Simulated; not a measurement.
The numbers below are computed, except where a source is named.
The californium ion Cf+, 97 electrons, occupied as [Rn] 5f10.25 7s0.75 (fractional occupations, a model configuration). Level of theory: Dirac Kohn-Sham, PBE, spin-unpolarised, spherical densities, finite nucleus; open shells fill j = l - 1/2 first; Fermi nuclear charge, rms radius 5.84 fm (estimated from 0.836 A^(1/3) + 0.57 fm) (a radial shooting solver on a logarithmic mesh with Libxc functionals).

Unscreened Slater integrals over Kohn-Sham orbitals (hartree). Large and small components are both included.

integral            value
F0(5f7/2,5f7/2)   0.74321
F2(5f7/2,5f7/2)   0.35839
F4(5f7/2,5f7/2)   0.23108
F6(5f7/2,5f7/2)   0.16870
F0(5f7/2,7s1/2)   0.31243
G3(5f7/2,7s1/2)  0.020034
F0(5f7/2,5f5/2)   0.75810
F2(5f7/2,5f5/2)   0.36662
F4(5f7/2,5f5/2)   0.23671
G2(5f7/2,5f5/2)   0.36604
G4(5f7/2,5f5/2)   0.23642
G6(5f7/2,5f5/2)   0.17273
F0(5f7/2,6p3/2)   0.58281
F2(5f7/2,6p3/2)   0.24990
G2(5f7/2,6p3/2)   0.16590
G4(5f7/2,6p3/2)   0.12061
F0(7s1/2,7s1/2)   0.24749
F0(7s1/2,5f5/2)   0.31363
G3(7s1/2,5f5/2)  0.018097
F0(7s1/2,6p3/2)   0.30249
G1(7s1/2,6p3/2)  0.038769
F0(5f5/2,5f5/2)   0.77372
F2(5f5/2,5f5/2)   0.37565
F4(5f5/2,5f5/2)   0.24298
F0(5f5/2,6p3/2)   0.58971
F2(5f5/2,6p3/2)   0.24825
G2(5f5/2,6p3/2)   0.15867
G4(5f5/2,6p3/2)   0.11634
F0(6p3/2,6p3/2)   0.51574
F2(6p3/2,6p3/2)   0.28011

Timing: the run behind this took 0.17 s on one thread (processor not recorded).
